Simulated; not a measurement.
Input (wB97X/def2-TZVPD):

Input:
```yaml
crystal:
  periodic: [false, false, false]
  atoms:
    - {symbol: Ba, position_ang: [-0.03955420, 0.19697290, 0.22970621]}
    - {symbol: F, position_ang: [-0.13682020, 0.80481059, -1.97499508]}
    - {symbol: F, position_ang: [0.38293525, -2.03041977, 0.54571198]}
basis:
  gaussian:
    orbitals: def2-TZVPD
hamiltonian:
  xc: {name: wB97X}
total_charge: -1
magnetization: {spin_polarized: true, initial_magnetization: 1}
```

End of the output:

```
integrals: 0.06 GiB planned
681 factors; their error is unknown
integrals: 0.09 GiB planned
188 factors; integrals over basis functions are off by at most 3.7e-5 eV
mean field: 0.63 GiB planned
mean field evaluation 1: about -6133.0642 eV, gradient 6.8e0 eV
mean field evaluation 2: about -6133.6244 eV, gradient 2.0e0 eV
mean field evaluation 4: about -6133.7776 eV, gradient 8.5e-1 eV
mean field evaluation 8: about -6133.8419 eV, gradient 7.9e-2 eV
mean field evaluation 16: about -6133.8573 eV, gradient 2.1e-3 eV
mean field evaluation 32: about -6133.3862 eV, gradient 2.1e0 eV
mean field -6133.85730792 eV, -225.4150983884 hartree, gradient 2.0e-5 eV, S^2 0.750365; 4 other end points of the search recorded, 0 dependent functions left out
reference -6133.85731632 eV, -225.4150986969 hartree; 15, 14 occupied and 105, 106 virtual orbitals, 681 factors
Total energy: -6133.85731632 eV, -225.4150986969 hartree
```
